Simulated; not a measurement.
The numbers below are computed, except where a source is named.
Cm21+, 75 electrons, occupied as [Xe] 4f14 5d7.

Level of theory: Dirac Kohn-Sham, relativistic LDA (MacDonald-Vosko exchange, VWN5 correlation), spin-unpolarised, spherical densities, finite nucleus; open shells fill j = l - 1/2 first; Fermi nuclear charge, rms radius 5.8153 fm (a radial shooting solver on a logarithmic mesh with Libxc functionals).

Energy parts (eV):
total: -846133.83
kinetic: 1055470.97
electron-nucleus: -2168099.94
Hartree: 277484.49
exchange-correlation: -10989.35

Orbitals (lengths in bohr, moments of r in powers of bohr):
| orbital | occ. | eigenvalue (eV) | <r> | <r^4> | <r^2> |
|---|---|---|---|---|---|
| 1s1/2 | 2 | -127801.1 | 0.01288 | 1.591e-07 | 0.0002343 |
| 2s1/2 | 2 | -24669.42 | 0.05317 | 0.00002108 | 0.003423 |
| 2p1/2 | 2 | -23875.61 | 0.04278 | 0.00001187 | 0.002333 |
| 2p3/2 | 4 | -19214.52 | 0.05350 | 0.00002396 | 0.003490 |
| 3s1/2 | 2 | -6668.499 | 0.1385 | 0.0007452 | 0.02213 |
| 3p1/2 | 2 | -6299.863 | 0.1297 | 0.0006248 | 0.01976 |
| 3p3/2 | 4 | -5211.469 | 0.1489 | 0.001041 | 0.02579 |
| 3d3/2 | 4 | -4625.659 | 0.1279 | 0.0006487 | 0.01921 |
| 3d5/2 | 6 | -4408.685 | 0.1336 | 0.0007491 | 0.02080 |
| 4s1/2 | 2 | -2080.629 | 0.2991 | 0.01464 | 0.1012 |
| 4p1/2 | 2 | -1910.735 | 0.2963 | 0.01467 | 0.1001 |
| 4p3/2 | 4 | -1618.473 | 0.3334 | 0.02311 | 0.1262 |
| 4d3/2 | 4 | -1347.311 | 0.3275 | 0.02334 | 0.1235 |
| 4d5/2 | 6 | -1293.759 | 0.3383 | 0.02637 | 0.1315 |
| 4f5/2 | 6 | -935.4409 | 0.3217 | 0.02510 | 0.1204 |
| 4f7/2 | 8 | -920.7690 | 0.3269 | 0.02657 | 0.1241 |
| 5s1/2 | 2 | -807.9544 | 0.5995 | 0.2210 | 0.4010 |
| 5p1/2 | 2 | -737.3745 | 0.6151 | 0.2495 | 0.4237 |
| 5p3/2 | 4 | -656.9498 | 0.6804 | 0.3693 | 0.5174 |
| 5d3/2 | 4 | -548.9476 | 0.7221 | 0.4847 | 0.5864 |
| 5d5/2 | 3 | -535.2857 | 0.7405 | 0.5338 | 0.6162 |

The highest occupied level is 5d5/2 at -535.29 eV. The density falls to 0.001 e/bohr^3 at r = 1.71 bohr.

Timing: the calculation behind this took 0.16 s on one thread (processor not recorded).
